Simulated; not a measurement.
`B[SiH](F)OC` + acetylene → `C#C[SiH](F)OC` + BH₃ at 600 K and 1 bar (formal exchange of groups at the Si–B bond).

Gas-phase electronic energies from the program, PBE0-D4/def2-TZVP geometries. CCSD(T)/CBS is the MP2 limit (def2-TZVPP, def2-QZVPP) plus CCSD(T) − MP2 in def2-TZVPP, frozen cores. This one scheme is used for every species. One conformer a species, not always the lowest.

```json
{"species": "`B[SiH](F)OC`", "CCSD(T)/CBS energy (Eh)": "-530.56175", "H − E (kJ/mol)": "260.9", "S (J/(mol·K))": "461.0"}
{"species": "`C#C`", "CCSD(T)/CBS energy (Eh)": "-77.22717", "H − E (kJ/mol)": "96.2", "S (J/(mol·K))": "235.4"}
{"species": "`C#C[SiH](F)OC`", "CCSD(T)/CBS energy (Eh)": "-581.26380", "H − E (kJ/mol)": "261.6", "S (J/(mol·K))": "467.1"}
{"species": "BH₃", "CCSD(T)/CBS energy (Eh)": "-26.55200", "H − E (kJ/mol)": "91.5", "S (J/(mol·K))": "217.3"}
```

H − E and S are ideal-gas, rigid-rotor, harmonic terms from PBE0-D4/def2-TZVP, for one conformer and one mirror image of each species. 1 Eh = 2625.50 kJ/mol, R = 8.31446 J/(mol·K).

Problem. By hand: ΔE, ΔH, ΔS and ΔG.

Solution. ΔE = (-581.26380) + (-26.55200) − (-530.56175) − (-77.22717) = -0.02688 Eh = -70.6 kJ/mol. Δ(H − E) = 261.6 + 91.5 − 260.9 − 96.2 = -4.0, so ΔH = -74.6 kJ/mol. ΔS = 467.1 + 217.3 − 461.0 − 235.4 = -12.0 J/(mol·K). ΔG = -74.6 − 600 × (-12.0)/1000 = -67.4 kJ/mol.

Problem. By hand: the equilibrium constant, and the temperature at which ΔG would vanish if ΔH and ΔS stayed fixed.

Solution. log₁₀ K = −ΔG/(RT ln 10) = 5.9. ΔG = 0 at ΔH/ΔS = 6217 K, far beyond where these terms or the molecules hold.

The number of gas molecules stays the same, so ΔS is small and ΔH decides. A doubt of 5 kJ/mol in ΔE shifts log₁₀ K by 0.4 here. Other conformers and mirror images would add mixing entropy, several J/(mol·K) or more a flexible species. These are equilibria of isolated gas molecules and say nothing of rates. Largest T1 diagnostic: 0.013 (customary marks: 0.02 for closed shells, 0.045 for open ones).

Wall times of runs on species here (4 to 11 atoms): PBE0-D4/def2-TZVPP single point (4 runs), 0.4 to 3.5 s each on 2 to 4 threads; CCSD(T)/def2-QZVPP single point (2 runs), 4.6 to 10 s each on 2 threads; PBE0-D4/def2-TZVP relaxation (4 runs), 2 to 49 s each on 2 to 4 threads; MP2/def2-QZVPP single point (2 runs), 15 to 28 s each on 4 threads; CCSD(T)/def2-TZVPP single point (4 runs), 0.85 s to 4.5 min each on 2 to 4 threads; PBE0-D4/def2-TZVP vibrational analysis (4 runs), 3.5 s to 3.2 min each on 2 to 4 threads. The processor was Arm Neoverse V1 (where recorded). Some hosts were shared with other jobs. The program was a development build.
